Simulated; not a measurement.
A structure relaxed at PBE-D4/def2-SVP, charge 0, doublet:

```xyz
29

C    -0.124   -2.419    1.610
C    -0.309   -3.920    1.649
C     0.097   -1.709    2.812
C     0.246   -0.306    2.882
C     0.456    0.361    4.224
C     0.183    2.373   -1.597
C     0.439    3.898   -1.635
C    -0.071    1.701   -2.806
C    -0.306    0.313   -2.833
C    -0.574   -0.368   -4.196
Cu   -0.021   -0.016    0.033
F     1.660    4.172   -1.137
F    -0.477    4.539   -0.884
F     0.377    4.399   -2.889
F    -1.772   -0.983   -4.177
F     0.373   -1.293   -4.441
F    -0.573    0.514   -5.220
O    -0.205   -1.899    0.443
O     0.220    0.496    1.884
O     0.235    1.887   -0.428
O    -0.327   -0.495   -1.858
H    -0.056   -4.353    2.634
H    -1.366   -4.161    1.411
H     0.311   -4.388    0.859
H     0.146   -2.281    3.748
H    -0.370    1.079    4.405
H     1.391    0.956    4.194
H     0.503   -0.363    5.057
H    -0.085    2.266   -3.743
```

(1) Give its formula, name or SMILES.

(2) Summarise the bond lengths by kind (pairs closer than 1.2 times the sum of covalent radii, bridged metal pairs left out).

Results:

(1) Cu(acac)(hfac) (C₁₀H₈CuF₆O₄).

(2) 8 × C–C 1.41 to 1.55 Å; 6 × C–F 1.35 Å; 4 × C–O 1.27 to 1.28 Å; 4 × Cu–O 1.94 to 1.97 Å; 8 × C–H 1.09 to 1.11 Å. The metal has 4 neighbours: O 1.94 Å, O 1.94 Å, O 1.97 Å, O 1.97 Å.

Run time: the PBE-D4/def2-SVP relaxation behind this (29 atoms in its input) took 4 min on one NVIDIA H100 GPU, with 2 threads of AMD EPYC 7R13. Launch command: `dft run in.yaml --threads 2 --pin off --events-out ev --progress --plain --max-ram 32768MiB --backend cuda --devices 0, --max-vram 18GiB`. The host and GPU were shared, and the program was a development build.
